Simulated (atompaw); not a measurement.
Pseudopotential generation for tantalum: PAW (atompaw), LDA (PW92), scalar-relativistic.

atompaw 4.2.0.5 input, output lines left out:

```
Ta 73
LDA-PW scalarrelativistic loggrid 2001 logderivrange -2 5 176
6 6 5 4 0 0
6 1 0
5 2 3
0 0 0
c
c
c
c
c
v
c
c
c
c
v
c
c
v
c
2
3.00 2.55 2.95 1.65
y
4.25
n
y
3.35
n
y
0.1
n
custom polynom2 7 10 vanderbiltortho sinc
3 0 troulliermartins
2.80
3.00
3.00
3.00
3.00
3.00
```

Calculated quality:

- Cutoffs needed: 15 Ry and 35 Ry (the cutoffs (Ry, on a coarse ladder) from which the occupation-weighted sum of valence levels, in a spherical-Bessel basis at the reference potential, stays within 10 and 1 mRy of its value at 400 Ry)
- Ghost test: no extra level below or beside the all-electron valence levels (s, p, d, f tested) (spherical-Bessel basis up to 400 Ry, 20 bohr box)
- Lowest eigenvalue of the overlap operator: 0.70 (s channel)
- Overlap eigenvalues printed by atompaw (projector basis): 0.00271, 0.528, 1.49, 15.8, 44.1, 5.37e+03
- Share of each valence orbital outside the PAW sphere: 6s 54 %, 6p 85 %, 5d 20 %

Generation and tests took about 37 s on one core of a shared server CPU.
